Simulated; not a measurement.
Frontier orbitals of `C[S][Ti]([S]C)([S]C)[S]C`.

```json
{"atom": "C1", "x (Å)": "-2.1522", "y (Å)": "0.6983", "z (Å)": "2.3650"}
{"atom": "S2", "x (Å)": "-0.4363", "y (Å)": "0.1080", "z (Å)": "2.2238"}
{"atom": "Ti3", "x (Å)": "-0.0040", "y (Å)": "-0.0014", "z (Å)": "0.0011"}
{"atom": "S4", "x (Å)": "0.7916", "y (Å)": "1.9740", "z (Å)": "-0.7762"}
{"atom": "C5", "x (Å)": "1.6662", "y (Å)": "2.7401", "z (Å)": "0.6242"}
{"atom": "S6", "x (Å)": "-1.8904", "y (Å)": "-0.4246", "z (Å)": "-1.1829"}
{"atom": "C7", "x (Å)": "-2.0226", "y (Å)": "-2.2375", "z (Å)": "-1.2754"}
{"atom": "S8", "x (Å)": "1.5203", "y (Å)": "-1.6593", "z (Å)": "-0.2582"}
{"atom": "C9", "x (Å)": "2.5108", "y (Å)": "-1.2006", "z (Å)": "-1.7146"}
{"atom": "H10", "x (Å)": "-2.8415", "y (Å)": "-0.0743", "z (Å)": "2.0300"}
{"atom": "H11", "x (Å)": "-2.3014", "y (Å)": "1.5987", "z (Å)": "1.7716"}
{"atom": "H12", "x (Å)": "-2.3337", "y (Å)": "0.9255", "z (Å)": "3.4156"}
{"atom": "H13", "x (Å)": "2.3740", "y (Å)": "2.0418", "z (Å)": "1.0671"}
{"atom": "H14", "x (Å)": "0.9520", "y (Å)": "3.0597", "z (Å)": "1.3805"}
{"atom": "H15", "x (Å)": "2.2069", "y (Å)": "3.6042", "z (Å)": "0.2378"}
{"atom": "H16", "x (Å)": "-1.9356", "y (Å)": "-2.6824", "z (Å)": "-0.2857"}
{"atom": "H17", "x (Å)": "-1.2428", "y (Å)": "-2.6362", "z (Å)": "-1.9213"}
{"atom": "H18", "x (Å)": "-3.0027", "y (Å)": "-2.4723", "z (Å)": "-1.6909"}
{"atom": "H19", "x (Å)": "1.8678", "y (Å)": "-0.9671", "z (Å)": "-2.5614"}
{"atom": "H20", "x (Å)": "3.1346", "y (Å)": "-0.3388", "z (Å)": "-1.4855"}
{"atom": "H21", "x (Å)": "3.1389", "y (Å)": "-2.0557", "z (Å)": "-1.9644"}
```

The species carries charge 0 and has multiplicity 1. Correlated methods include outer-core shells of Ti, which these sets cover unevenly. Scalar relativity is left out up to krypton. The geometry is a stationary point of PBE0-D4/def2-TZVP. It is one conformer, not always the lowest. Basis def2-TZVPP.

| functional | HOMO (eV) | LUMO (eV) | gap (eV) |
| --- | --- | --- | --- |
| PBE | -5.86 | -3.42 | 2.44 |
| B97M-V | -6.18 | -3.35 | 2.83 |
| PBE0 | -6.96 | -2.58 | 4.38 |
| B3LYP | -6.74 | -2.77 | 3.97 |
| BHLYP | -7.94 | -1.49 | 6.45 |
| CAM-B3LYP | -8.22 | -1.53 | 6.69 |
| ωB97M-V | -9.06 | -0.54 | 8.52 |

From PBE to PBE0 the HOMO moves by −1.11 eV and the LUMO by +0.84 eV, and with ωB97M-V by −3.20 and +2.87 eV, so the gap grows from 2.44 to 8.51 eV with exact exchange.

B3LYP here is the variant with VWN-RPA as its local correlation; programs differ in this.

Wall times of runs on this molecule (21 atoms): PBE0-D4/def2-TZVPP single point, 2.4 s; B97M-V/def2-TZVPP single point, 4.3 s; wB97M-V/def2-TZVPP single point, 6 s; PBE0-D4/def2-TZVP relaxation, 25 s. They ran on one NVIDIA H100 GPU, with 4 threads of AMD EPYC 7R13. The hosts and some GPUs were shared with other jobs. The program was a development build.
